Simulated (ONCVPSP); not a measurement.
**What the settings do to the ONCV potential of Pu**

Base potential:

- Element: plutonium
- Generator: ONCVPSP 4.0.1
- Type: optimised norm-conserving Vanderbilt (ONCV)
- Functional: PBE
- Relativity: scalar-relativistic
- Frozen core: [Xe] 4f14 5d10
- Valence charge: 16
- Reference configuration: 5f5 6s2 6p6 6d1 7s2
- Partial waves: 6s+7s: rc 2.25 bohr, ncon 4, nbas 8, qcut 5.8 1/bohr, 2 projectors; 6p: rc 2.85 bohr, ncon 3, nbas 6, qcut 4 1/bohr, 2 projectors, debl 0.6 Ha; 6d: rc 4.00 bohr, ncon 3, nbas 8, qcut 4 1/bohr, 2 projectors, debl 1.8 Ha; 5f: rc 1.85 bohr, ncon 4, nbas 9, qcut 11.2 1/bohr, 1 projector
- Local potential: polynomial inside 1.65 bohr (lpopt 5, dvloc0 2 Ha)
- Core correction: Teter function fitted to the true core (icmod 2), fcfact 0.65

In the p channel the program set the typed energies aside and used -0.907, 0.250 Ha.

Cutoffs, loose and tight: the cutoffs (Ha) at which the residual kinetic energy of the hardest occupied pseudo-wave falls to 1 and 0.1 mHa per electron. They do not see the model core or the augmentation charge, which bear on the density cutoff. Test errors are all-electron minus pseudo excitation energies from the reference, over the configurations 5f6 6s2 6p6 6d0 7s2; 5f6 6s2 6p6 6d0 7s1; 5f6 6s2 6p6 6d0 7s0; 5f6 6s2 6p6 6d0 7s0 7p1. A dash means not determined; rows that change the core or the reference have their own tests.

4 further variants are left out, since the program set their typed debl aside.

| change | outcome | cutoff, loose | cutoff, tight | bound ghosts | GHOST(+) flags above zero | largest test error (meV) |
| --- | --- | --- | --- | --- | --- | --- |
| base | generated, projector energies reset by the program | 42 Ha | 47 Ha | none | s, d | -67 |
| p: debl 1.35 | generated | 42 Ha | 47 Ha | none | s, d | -67 |
| p: debl 1.8 | generated | 42 Ha | 47 Ha | none | s, d | -69 |
| p: debl 2.8 | generated | 42 Ha | 47 Ha | none | s, d | -70 |

(1) What comes out with this change to the base: p: debl 4.95?

Results:

(1) outcome: generated; cutoff, loose: 42 Ha; cutoff, tight: 47 Ha; bound ghosts: none; GHOST(+) flags above zero: s, p, d; largest test error (meV): -60.

Reading the sweep of the debl of the p channel (base included, trends over the rows without a ghost): The loose cutoff stays near 42 Ha. The median size of the test errors (rows with all tests solved) stays near 64.8 meV.

Cost: 5 timed runs behind this needed 6.4 to 6.5 s of wall time each (median 6.4 s), on one thread (processor not recorded).
